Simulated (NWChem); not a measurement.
System: CH₅NOSi₂; SMILES [SiH3][Si@@H]1OC=N1

```xyz
10

Si    -0.0090     2.0054     0.2651
Si     0.1027    -0.1628    -0.6256
N      1.1178    -1.3650     0.2193
C     -0.0150    -1.8980     0.5187
O     -1.1255    -1.2428     0.0192
H     -0.1134     1.9298     1.7448
H      1.2187     2.7574    -0.1102
H     -1.1971     2.7155    -0.2811
H      0.1463    -0.2069    -2.1112
H     -0.2066    -2.7937     1.1149
```
Atoms are numbered in this order, from 1.

Results from NWChem. Pople sets run with spherical d functions. Coordinates come from a B3LYP/6-31G* (spherical d) optimisation. Static field.

Order these by “isotropic polarisability (bohr³)”, lowest first: PBE/6-31+G*; PBE/6-31G*; PBE/aug-cc-pVDZ; PBE/def2-SVP; PBE/def2-SVPD.

PBE/6-31G* (63.8), PBE/def2-SVP (67.3), PBE/6-31+G* (73.1), PBE/def2-SVPD (77.5), PBE/aug-cc-pVDZ (79.5)
